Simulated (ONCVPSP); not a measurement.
**LDA (Perdew-Wang 92) ONCV dataset for W, fully relativistic all-electron reference.**

tungsten (W), optimised norm-conserving Vanderbilt (ONCV), made with ONCVPSP 4.0.1 (LDA (Perdew-Wang 92), fully relativistic). Core [Kr] 4d10 4f14, reference 5s2 5p6 5d3 (charge +3). Waves: 5s: rc 1.75 bohr, ncon 4, nbas 9, qcut 8.8 1/bohr, 2 projectors, debl 0.9 Ha; 5p: rc 1.75 bohr, ncon 4, nbas 8, qcut 9.4 1/bohr, 2 projectors, debl 3 Ha; 5d: rc 2.75 bohr, ncon 5, nbas 10, qcut 6.3 1/bohr, 2 projectors, debl 3.6 Ha. Local part: polynomial inside 1.35 bohr (lpopt 5, dvloc0 0 Ha). Core correction: none.

Open shells are filled in proportion to 2j + 1.

In the s channel the program set the typed energies aside and used -3.972, 0.050 Ha.

All-electron outer shells of the reference configuration (LDA (PZ), scalar-relativistic, ld1.x):

```tsv
shell	level (eV)	outermost node (bohr)	outermost maximum (bohr)
5p	-72.11	0.57	1.09
4f	-62.66	–	0.43
5d	-31.44	0.63	1.43
```

**Question.** Estimate the cutoffs (Ha) at which the residual kinetic energy of the hardest occupied pseudo-wave falls to 1 and 0.1 mHa per electron.

**Answer.** 25 Ha and 30 Ha.

**Question.** What does a ghost test show?

**Answer.** No bound ghost flagged; GHOST(+) flagged for s at 202.3 eV.

**Question.** Tests: 5s2 5p6 5d4 6s2; 5s2 5p6 5d4 6s1; 5s2 5p6 5d4; 5s2 5p6 5d5. Which has the largest error in its energy relative to the reference configuration, and how large is it?

**Answer.** 5s2 5p6 5d5, with +22 meV (all-electron minus pseudo) on -40.87 eV.

Cost: the ONCVPSP run behind this took 8.7 s (wall time) on one thread (processor not recorded).
